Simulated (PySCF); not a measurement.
Order these species by their calculated properties.

Species are written as SMILES; each is one conformer at its optimised geometry, gas phase, non-relativistic unless stated. Electronic properties by PySCF.

Dipoles, sizes and rotational constants follow the conformer. The torsions of the flexible species, by atom-mapped SMILES:
- `[CH3:1][CH2:2][c:3]1[n:4][cH:5][cH:6][s:7]1`: C1–C2–C3–N4 -112°
- `[CH:1]#[C:2][C@H:3]([NH2:4])[CH2:5][CH2:6][NH2:7]`: C2–C3–C5–C6 -166°, C3–C5–C6–N7 67°, H–N4–C3–C2 62°, H–N4–C3–C2 -57°, H–N7–C6–C5 65°, H–N7–C6–C5 -175°
- `[SH:1][CH2:2][n:3]1[cH:4][cH:5][cH:6][cH:7]1`: S1–C2–N3–C4 -85°, H–S1–C2–N3 -62°
- `[CH3:1][CH:2]([CH3:3])[P@@:4]([CH3:5])(=[O:6])[OH:7]`: C1–C2–P4–C5 53°, H–O7–P4–C2 -120°

Question: Rank by electronic spatial extent ⟨r²⟩ about the centre of nuclear charge, highest first (PBE0/def2-SVPD at GFN2-xTB geometries).
A. `C#C[C@H](N)CCN`
B. `N#Cc1cnccn1`
C. `CCc1nccs1`
D. `SCn1cccc1`

Answer: D (983 bohr²), A (962 bohr²), C (881 bohr²), B (845 bohr²).

Q: By how much do the two ends of that ranking differ?

A: By 138 bohr², between `SCn1cccc1` and `N#Cc1cnccn1`.

Question: Rank by lowest triplet excitation (Tamm–Dancoff), highest first (TDA PBE0/def2-SVPD at GFN2-xTB geometries).
A. `N#Cc1cnccn1`
B. `C#C[C@H](N)CCN`
C. `SCn1cccc1`
D. `CCc1nccs1`

Answer: B (5.37 eV), C (4.12 eV), D (3.74 eV), A (3.18 eV).

Q: By how much do the two ends of that ranking differ?

A: By 2.19 eV, between `C#C[C@H](N)CCN` and `N#Cc1cnccn1`.

Question: Rank by HOMO energy, lowest first (PBE0/def2-SVPD at GFN2-xTB geometries).
A. `SCN1C=CC=C1`
B. `CCC1=NC=CS1`
C. `C#C[C@H](N)CCN`
D. `N#Cc1cnccn1`

Answer: D (-8.09 eV), B (-7.00 eV), C (-6.83 eV), A (-6.36 eV).

Q: By how much do the two ends of that ranking differ?

A: By 1.73 eV, between `SCn1cccc1` and `N#Cc1cnccn1`.

Question: Rank by static isotropic polarisability, lowest first (PBE0/def2-SVPD at GFN2-xTB geometries).
A. `C#C[C@H](N)CCN`
B. `CCc1nccs1`
C. `SCn1cccc1`
D. `N#Cc1cnccn1`

Answer: D (73.5 au), A (77.4 au), B (81.6 au), C (86.1 au).

Question: Rank by smallest rotational constant, highest first (GFN2-xTB).
A. `N#Cc1cnccn1`
B. `CCc1nccs1`
C. `Fc1cnnnc1`
D. `SCn1cccc1`
E. `CC(C)[P@@](C)(=O)O`

Answer: C (1.899 GHz), E (1.603 GHz), B (1.419 GHz), A (1.295 GHz), D (1.228 GHz).

Cost: 6 timed runs behind this (inputs of 9 to 18 atoms) needed 9.4 to 67 s of wall time each (median 24 s), on one thread of various AMD EPYC, Arm Neoverse and Intel Xeon processors (where recorded). Some hosts were shared, so the times are rough.
